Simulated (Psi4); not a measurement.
Cl4Te, singlet, at a GFN2-xTB geometry (all electrons, no relativity); HF/STO-3G in Psi4.

Starting point, a job that works:

Input for Psi4:
```
memory 2 GB

molecule mol {
0 1
  Te   -0.005348    0.012234    0.483277
  Cl    1.165969   -1.490760   -0.826448
  Cl    1.904219    1.503369    0.120414
  Cl   -1.146570    1.446389   -0.926392
  Cl   -1.907258   -1.496418    0.154168
}

set basis sto-3g
set reference rhf
set scf_type pk

energy('scf')
print_variables()
```

It converges to -8365.44292 Eh.

Edit:
```diff
-memory 2 GB
+memory 20 MB
```

Q: What does the program do after this edit?

A: The memory is far too small. The program stops before any SCF cycle: `psi4.driver.p4util.exceptions.ValidationError: set_memory(): Requested 19.1 MiB (20.0 MB); minimum 250 MiB (263 MB). Please, sir, I want some more.`.

Edit:
```diff
 0 1
-  Te   -0.005348    0.012234    0.483277
-  Cl    1.165969   -1.490760   -0.826448
-  Cl    1.904219    1.503369    0.120414
-  Cl   -1.146570    1.446389   -0.926392
-  Cl   -1.907258   -1.496418    0.154168
+Te   -0.01010705    0.02311806    0.91326030
+Cl    2.20336223   -2.81712727   -1.56176106
+Cl    3.59845233    2.84095484    0.22754939
+Cl   -2.16670406    2.73327825   -1.75062626
+Cl   -3.60419483   -2.82781990    0.29133581
 }
```

Q: What does the program do after this edit?

A: Coordinates in bohr were typed where the program reads ångström. The run doesn't converge: `Could not converge SCF iterations in 100 iterations.`.

Edit:
```diff
 set reference rhf
-set scf_type pk
+set scf_type rijcosx
```

Q: What does the program do after this edit?

A: scf_type has a value that isn't offered. The program stops before any SCF cycle: `Fatal Error: RIJCOSX is not a valid choice`.

Edit:
```diff
 0 1
-  Te   -0.005348    0.012234    0.483277
-  Cl    1.165969   -1.490760   -0.826448
-  Cl    1.904219    1.503369    0.120414
-  Cl   -1.146570    1.446389   -0.926392
-  Cl   -1.907258   -1.496418    0.154168
+Te   -0,00534842    0.01223355    0.48327654
+Cl    1.16596908   -1.49075955   -0.82644836
+Cl    1.90421897    1.50336856    0.12041395
+Cl   -1.14657041    1.44638856   -0.92639152
+Cl   -1.90725777   -1.49641785    0.15416827
 }
```

Q: What does the program do after this edit?

A: A coordinate of atom 1 has a decimal comma. The program stops before any SCF cycle: `qcelemental.exceptions.MoleculeFormatError: Unprocessable Molecule remnants under [psi4, xyz, xyz+, psi4+]:`.
